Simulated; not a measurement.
The numbers below are computed, except where a source is named.
The francium ion Fr82+, configuration [He] 2s2 2p1 (the NIST ground configuration).

Code: a radial shooting solver on a logarithmic mesh with Libxc functionals. Model: scalar-relativistic Kohn-Sham, PBE, spin-polarised, spherical densities, finite nucleus; open shells are filled with parallel spins first (spin-orbit coupling, left out, can overturn this in heavy ions); Fermi nuclear charge, rms radius 5.6951 fm.

Energy parts (eV):
| part | energy |
|---|---|
| total | -312784.27 |
| kinetic | 393176.54 |
| electron-nucleus | -712281.16 |
| Hartree | 8998.27 |
| exchange-correlation | -2677.92 |

Orbitals (lengths in bohr, moments of r in powers of bohr; <r^-3> diverges for s and p1/2):
orbital  occ.  eigenvalue (eV)  <r^-3>
1s up       1        -111936.4       -
1s down     1        -111910.9       -
2s up       1        -27810.04       -
2s down     1        -27759.97       -
2p up       1        -25103.66   41250
2p down     0        -25047.95   41200
3s up       0        -11778.36       -
3s down     0        -11762.99       -
3p up       0        -10981.47   12750
3p down     0        -10965.55   12740

The highest occupied level is 2p up at -25104 eV. The spin density at the nucleus is -247.0 e/bohr^3 (1s -801.0, 2s 554.0). The electron density at the nucleus is 4.345e+06 e/bohr^3 (large components only). For comparison, the ionisation energy in NIST's Atomic Spectra Database is 27590 eV (theoretical). In exact Kohn-Sham theory the highest level is minus the ionisation energy, but local and semilocal functionals leave it too shallow, through self-interaction and a potential that decays too fast; potentials with the right tail come closer.

The run behind this took 0.08 s (wall time) on one thread (processor not recorded).
